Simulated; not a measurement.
Reactions of CH$_{6}$SSeSi (`SC[SiH2][SeH]`).

Computed with an electronic-structure code on PBE0-D4/def2-TZVP structures; ΔE is electronic, products minus reactants. CCSD(T)/CBS adds triple-zeta CCSD(T) − MP2 to the extrapolated MP2 energy (def2 sets, frozen cores). This one scheme is used for every species. Functionals use def2-TZVPP. For Ge, Se outer-core shells are correlated without core-valence functions, which leaves a few kJ/mol of doubt a bond. Scalar relativity is left out up to krypton. One conformer a species, not always the lowest.

```
                                                                reaction  r2SCAN-D4 (kJ/mol)  B2PLYP (kJ/mol)  PBE0-D4 (kJ/mol)
               `SC[SiH2][SeH]` + `COC(F)F` → `COC(F)[SeH]` + `F[SiH2]CS`                 -46              -56               -37
                        `SC[SiH2][SeH]` + SiH₄ → `[SiH3][SiH2]CS` + H₂Se                  57               62                54
             `SC[SiH2][SeH]` + acetaldehyde → `CC(=O)[SeH]` + `[SiH3]CS`                  52               58                62
                   `SC[SiH2][SeH]` + `CC=N` → `CC(=N)[SeH]` + `[SiH3]CS`                  72               75                79
        `SC[SiH2][SeH]` + `[F][AlH2]` → `[F][AlH][CH2]S` + `[SiH3][SeH]`                  -5               -5                -2
                     `SC[SiH2][SeH]` + `OC=S` → `S=COCS` + `[SiH3][SeH]`                  65               62                69
`SC[SiH2][SeH]` + `C[O][GeH2][Cl]` → `C[O][GeH]([Cl])[SeH]` + `[SiH3]CS`                 -17              -17               -15
                 `SC[SiH2][SeH]` + `C1=NC1` → `[SeH]C1=NC1` + `[SiH3]CS`                  73               72                78
```

Give the CCSD(T)/CBS values in the same order. (An estimate is asked.)

The calculation gave: -53, 63, 67, 82, -1, 70, -13, 84 kJ/mol.

Largest T1 diagnostic: 0.018, for `OC=S`.

Wall times of runs on species here (3 to 12 atoms): PBE0-D4/def2-TZVPP single point (21 runs), 0.3 to 8.5 s each on 2 to 4 threads; PBE0-D4/def2-TZVP vibrational analysis (17 runs), 3 s to 3.1 min each on 2 to 4 threads, plus one NVIDIA H100 GPU for one of the runs. They ran on various AMD EPYC, Arm Neoverse and Intel Xeon processors (where recorded). Some hosts and some GPUs were shared, so the times are rough. The program was a development build.
